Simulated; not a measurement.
`C[O][Ge]([F])([F])[F]`, relaxed with RKS PBE-D4/def2-SVP from a rough embedded geometry. The force threshold is 0.03 eV/Å; the program also tests the step.

The species carries charge 0 and has multiplicity 1.

Start:

```xyz
9

C     1.194    0.373    0.609
O     0.450    0.752   -0.524
Ge   -1.053   -0.276   -0.662
F    -0.615   -1.876   -0.860
F    -1.934    0.249   -2.108
F    -2.068   -0.014    0.753
H     2.066    0.967    0.709
H     1.439   -0.699    0.509
H     0.521    0.524    1.574
```

Q: How much energy does the relaxation release, and in how many steps? (Estimate.)

A: The calculation gave: 9.25 kcal/mol, in 5 steps.

Q: Which bonds change most? (Best estimate.)

A: Computed: C1–H9 from 1.186 to 1.111 Å; O2–Ge3 from 1.827 to 1.754 Å; Ge3–F4 from 1.670 to 1.733 Å; Ge3–F5 from 1.773 to 1.723 Å.

Q: Give the relaxed structure. (Best estimate.)

A: The calculation gave: 
```xyz
9

C     1.213    0.374    0.661
O     0.389    0.656   -0.477
Ge   -1.092   -0.256   -0.702
F    -0.803   -1.953   -0.898
F    -1.889    0.331   -2.111
F    -2.165   -0.101    0.651
H     2.066    1.079    0.621
H     1.611   -0.663    0.638
H     0.670    0.532    1.618
```
